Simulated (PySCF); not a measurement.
Mayer bond orders and bond lengths

Compound: C6H14O2.
SMILES with atom numbers: `[CH3:1][CH2:2][CH2:3][CH:4]([O:5][CH3:6])[O:7][CH3:8]` (hydrogens: H9, H10, H11 on C1; H12, H13 on C2; H14, H15 on C3; H16 on C4; H17, H18, H19 on C6; H20, H21, H22 on C8)

Cartesian coordinates in Å at the GFN2-xTB level; atoms count from 1:
```xyz
22
C6H14O2 angstrom
C      3.0583   -0.2179    0.2498
C      1.5722   -0.0937    0.5577
C      0.7630    0.2369   -0.6936
C     -0.7334    0.3633   -0.3799
O     -0.8960    1.4531    0.4655
C     -2.2398    1.7709    0.7592
O     -1.2708   -0.7829    0.2500
C     -1.4813   -1.8809   -0.5967
H      3.4435    0.7155   -0.1546
H      3.6145   -0.4551    1.1531
H      3.2368   -1.0058   -0.4794
H      1.4069    0.6946    1.2921
H      1.2012   -1.0276    0.9836
H      0.9047   -0.5350   -1.4527
H      1.0894    1.1908   -1.1092
H     -1.2979    0.5301   -1.3292
H     -2.2079    2.6528    1.3950
H     -2.7962    1.9959   -0.1594
H     -2.7322    0.9498    1.2854
H     -0.5395   -2.3330   -0.9258
H     -2.0433   -2.6093   -0.0151
H     -2.0625   -1.5931   -1.4820
```

Bond orders from the PBE0/pcSseg-1 density (PySCF). Isolated species at its GFN2-xTB geometry (one conformer only).

Question: Where do the orders between heavy atoms depart from those drawn in the SMILES?

Answer: The largest departure is 0.115, at C4–O7 (drawn single, 0.885).

Question: Give the Mayer order of every bond, beside its length.

Answer: 
| bond | drawn as | length (Å) | Mayer order |
| --- | --- | --- | --- |
| C1–C2 | single | 1.523 | 1.065 |
| C2–C3 | single | 1.526 | 1.007 |
| C3–C4 | single | 1.534 | 1.028 |
| C4–O5 | single | 1.389 | 0.968 |
| O5–C6 | single | 1.412 | 0.920 |
| C4–O7 | single | 1.414 | 0.885 |
| O7–C8 | single | 1.402 | 0.935 |
| C1–H9 | single | 1.088 | 0.966 |
| C1–H10 | single | 1.087 | 0.969 |
| C1–H11 | single | 1.088 | 0.967 |
| C2–H12 | single | 1.090 | 0.948 |
| C2–H13 | single | 1.091 | 0.949 |
| C3–H14 | single | 1.092 | 0.942 |
| C3–H15 | single | 1.090 | 0.945 |
| C4–H16 | single | 1.117 | 0.938 |
| C6–H17 | single | 1.088 | 0.975 |
| C6–H18 | single | 1.097 | 0.958 |
| C6–H19 | single | 1.092 | 0.961 |
| C8–H20 | single | 1.095 | 0.956 |
| C8–H21 | single | 1.088 | 0.975 |
| C8–H22 | single | 1.098 | 0.956 |

By pair of heavy elements: C–C: lowest C2–C3 (1.007, 1.526 Å), highest C1–C2 (1.065, 1.523 Å); in 1 of the 3 pairs the longer bond (by over 0.003 Å) has the higher order (by 0.02 or more). C–O: lowest C4–O7 (0.885, 1.414 Å), highest C4–O5 (0.968, 1.389 Å).

Question: Sum the orders of all bonds at each heavy atom with more than one neighbour and set the sums beside the valence in the SMILES.

Answer: C1 3.967 (drawn 4), C2 3.969 (drawn 4), C3 3.922 (drawn 4), C4 3.819 (drawn 4), O5 1.888 (drawn 2), C6 3.814 (drawn 4), O7 1.820 (drawn 2), C8 3.822 (drawn 4). Orders between atoms that aren't bonded are not in these sums.

For a closed shell the Mayer order of atoms A and B is Σ (PS)μν (PS)νμ over the basis functions μ on A and ν on B, with P the density and S the overlap matrix.

The run behind these numbers computed NMR shieldings as well. On an Arm Neoverse V1 with one thread, no GPU, on a shared host, this took 37 s wall.
